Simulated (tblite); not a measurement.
Run record: tight-binding relaxation, `CC(=O)[C@@H]([GeH3])[GeH2][SiH3]`.

Computed with GFN2-xTB geometry optimisation, gas phase (tblite 0.8.0). Start geometry: from a force field or distance geometry. The command runs a driver script over a list of jobs; the input below is this job's line of settings and its coordinates in Å.

Command:
```bash
OMP_NUM_THREADS=1 python probes_run.py task.json out
```

Input:
```
{"job": {"kind": "relax", "xc": "GFN2-xTB", "basis": "xTB"}, "charge": 0, "multiplicity": 1}
C     -1.784200     1.952600     0.012200
C     -1.699400     0.487800    -0.095100
O     -2.669400    -0.153100    -0.487400
C     -0.475300    -0.251000     0.270700
Ge    -0.879600    -2.147600    -0.026900
Ge     1.078100     0.240300    -0.734100
Si     2.987300    -0.078200     0.570600
H     -2.306600     2.297200    -0.926500
H     -0.808600     2.467900    -0.020600
H     -2.406900     2.244100     0.898700
H     -0.266300    -0.137200     1.374800
H      0.346900    -2.910000    -0.536900
H     -2.020500    -2.210800    -1.092700
H     -1.447500    -2.690900     1.286200
H      1.039100     1.797700    -0.979700
H      1.205800    -0.513400    -2.068700
H      3.104800    -1.485200     0.941500
H      2.828600     0.722900     1.785500
H      4.164100     0.376100    -0.179200
```

Question: What does the run print?

Answer: 
```
step      E/eV     max force
  0    -602.64198    1.771
  1    -602.82122    1.501
  2    -602.90776    0.933
  3    -602.95598    0.494
  4    -603.00525    0.491
  5    -603.03701    0.467
  6    -603.07570    0.495
  7    -603.10091    0.341
  8    -603.12034    0.261
  9    -603.13424    0.281
... (137 lines left out)
147    -603.41651    0.013
148    -603.41655    0.013
149    -603.41660    0.014
150    -603.41666    0.016
151    -603.41671    0.016
152    -603.41677    0.019
153    -603.41683    0.018
154    -603.41688    0.013
155    -603.41692    0.011
156    -603.41695    0.009
```

«max force» is the largest atomic force in eV/Å.

Question: From which step on does the largest force stay under 0.1 eV/Å, and how much energy is left to gain from there?

Answer: From step 69 (0.097 eV/Å), 39.1 meV above the end.

Summary of the converged run: energy lowered by 17.9 kcal/mol over 156 steps; largest atomic force 0.009 eV/Å at the end.

Question: Give the final coordinates.

Answer: 0.825 Å rms from the input after alignment:
```
atom  x, y, z in Å
C1    -2.1457    1.8902    0.0116
C2    -1.6625    0.5069   -0.3277
O3    -2.1863   -0.1783   -1.1868
C4    -0.5093   -0.0233    0.4144
Ge5   -0.7174   -1.9847    0.2882
Ge6    1.1304    0.5139   -0.6052
Si7    3.0924   -0.4800    0.2225
H8    -2.9324    2.1938   -0.6744
H9    -1.3138    2.5921   -0.0407
H10   -2.5321    1.8947    1.0298
H11   -0.4319    0.3738    1.4272
H12    0.2029   -2.6402    1.2876
H13   -0.3436   -2.5114   -1.0540
H14   -2.1169   -2.3803    0.6220
H15    1.1300    2.0411   -0.5690
H16    0.8105    0.2444   -2.0559
H17    2.9291   -1.9317    0.2940
H18    3.3690    0.0440    1.5620
H19    4.2179   -0.1559   -0.6530
```

Question: How long does this job take on an Arm Neoverse N1 with one thread, shared host with 64 logical CPUs at a one-minute load of 61?

Answer: About 2.6 s.
Labels such as C1 count atoms from 1, the log's own numbers from 0.
